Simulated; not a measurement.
Er V, 64 electrons, occupied as [Kr] 4d10 4f10.25 5s2 5p5.75 (fractional occupations, a model configuration). All-electron calculation, scalar-relativistic Kohn-Sham, PBE, spin-polarised, spherical densities, point nucleus; open shells are filled with parallel spins first (spin-orbit coupling, left out, can overturn this in heavy ions). Program: a radial shooting solver on a logarithmic mesh with Libxc functionals.

Unscreened Slater integrals over Kohn-Sham orbitals (eV). They are taken over the spin-up orbitals. Empty in this configuration: 5d.

\begin{tabular}{lr}
integral & value \\ \hline
F0(4f,4f) & 34.576 \\
F2(4f,4f) & 16.470 \\
F4(4f,4f) & 10.339 \\
F6(4f,4f) & 7.4395 \\
F0(4f,5p) & 21.379 \\
F2(4f,5p) & 7.2382 \\
G2(4f,5p) & 3.5383 \\
G4(4f,5p) & 2.7881 \\
F0(4f,5s) & 23.843 \\
G3(4f,5s) & 4.2084 \\
F0(4f,5d) & 16.592 \\
F2(4f,5d) & 4.2990 \\
F4(4f,5d) & 2.1162 \\
G1(4f,5d) & 1.8998 \\
G3(4f,5d) & 1.6018 \\
G5(4f,5d) & 1.2360 \\
F0(5p,5p) & 17.740 \\
F2(5p,5p) & 9.6172 \\
F0(5p,5s) & 18.880 \\
G1(5p,5s) & 12.687 \\
F0(5p,5d) & 14.847 \\
F2(5p,5d) & 7.4129 \\
G1(5p,5d) & 8.8200 \\
G3(5p,5d) & 5.4859 \\
F0(5s,5s) & 20.353 \\
F0(5s,5d) & 15.423 \\
G2(5s,5d) & 5.7269 \\
F0(5d,5d) & 13.134 \\
F2(5d,5d) & 6.9842 \\
F4(5d,5d) & 4.6667 \\
\end{tabular}

Derived for the open shells (J is the average intra-shell exchange parameter used in DFT+U). 4f: F4/F2 = 0.628, F6/F2 = 0.452, J = (286 F2 + 195 F4 + 250 F6)/6435 = 1.334 eV. 5p: J = F2/5 = 1.923 eV.

Cost: the run behind this took 0.32 s of wall time on one thread (processor not recorded).
